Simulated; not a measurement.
Ta2+, 71 electrons, occupied as [Xe] 4f14 5d3. All-electron calculation, scalar-relativistic Kohn-Sham, BP86, spin-polarised, spherical densities, finite nucleus; open shells are filled with parallel spins first (spin-orbit coupling, left out, can overturn this in heavy ions); Fermi nuclear charge, rms radius 5.3507 fm. Program: a radial shooting solver on a logarithmic mesh with Libxc functionals.

Normalised radial functions P(r) = r R(r), r in bohr:

r          4f up
0.001921  0.0000
0.002563  0.0000
0.003445  0.0000
0.004632  0.0000
0.006178  0.0000
0.008306  0.0000
0.01108   0.0001
0.0149    0.0003
0.01987   0.0009
0.02671   0.0026
0.03562   0.0070
0.0479    0.0186
0.06388   0.0452
0.08589   0.1051
0.1146    0.2192
0.154     0.4191
0.2071    0.7034
0.2762    1.0060
0.3713    1.2280
0.4952    1.2499
0.6658    1.0652
0.8881    0.7742
1.194     0.4725
1.592     0.2453
2.141     0.1011
2.856     0.0326
3.839     0.0069
5.121     0.0009
6.885     0.0001

4f up: eigenvalue -40.357 eV, 0 radial nodes, <r> = 0.642 bohr, 90 % of the charge inside 1.08 bohr.

Timing: the run behind this took 0.38 s on one thread (processor not recorded).
